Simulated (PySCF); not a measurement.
## Static response to an electric field

Compound: 4-pentenoyl chloride, C5H7ClO.
Geometry (GFN2-xTB, Å), atoms numbered from 1 in this order:
```
atom  x, y, z in Å
C1     2.495    0.216    0.185
C2     1.415   -0.466   -0.142
C3     0.121    0.150   -0.573
C4    -1.015   -0.263    0.370
C5    -2.323    0.300   -0.066
O6    -2.567    0.975   -1.005
Cl7   -3.634   -0.168    1.045
H8     3.407   -0.270    0.487
H9     2.517    1.293    0.155
H10    1.420   -1.547   -0.105
H11   -0.125   -0.183   -1.584
H12    0.205    1.237   -0.588
H13   -0.810    0.077    1.388
H14   -1.106   -1.352    0.412
```

Level: B3LYP/def2-SVPD (PySCF), static field, nuclei fixed, core orbitals frozen in the response. The polarisability tensor in these axes (au):

```
x   104.12   4.73  -4.17
y     4.73  66.37  -5.51
z    -4.17  -5.51  69.34
```

Problem. What are the eigenvalues, a third of the trace, and Δα (Δα² = ½Σ(αi − αj)² over the three pairs)?

Solution. Principal values 62.10, 72.37 and 105.36 au; mean 79.94 au = 11.85 Å³ = 13.18 × 10⁻⁴⁰ C²·m²/J; Δα = 39.15 au (49 % of the mean).

Problem. What is the dipole moment, and where does it point?

Solution. (2.38, -1.12, 0.80) D, 2.75 D in size, pointing from the negative to the positive side. Measured along this direction, the outermost atoms are O6 at the negative end and H8 at the positive end.

Problem. Find the Langevin capture rate constant for H3O+ (19.018 u) meeting this molecule (118.019 u), k = 2.342 × 10⁻⁹ cm³/s × √(α in Å³ / reduced mass in u).

Solution. The reduced mass is 16.38 u, so k = 1.99 × 10⁻⁹ cm³/s. The formula leaves out the permanent dipole, which adds to the capture rate.

Problem. Along which axes do the principal values lie, and how far do the nuclei extend along each?

Solution. Largest value along (0.98, 0.14, -0.13), where the nuclei span 6.97 Å; middle along (0.19, -0.58, 0.79), 3.04 Å; least along (-0.03, 0.80, 0.59), 2.40 Å. The response follows the extents in order.

Problem. Rayleigh depolarisation ratio (linearly polarised light, static tensor)?

Solution. ρ = 3Δα²/(45ᾱ² + 4Δα²) = 4597.1/(287589 + 6129.4) = 0.0157.

Isolated species at its GFN2-xTB geometry (one conformer only).

Cost: the TDDFT B3LYP/def2-SVPD run behind this (14 atoms in its input) took 82 s (wall time) on one thread (processor not recorded).
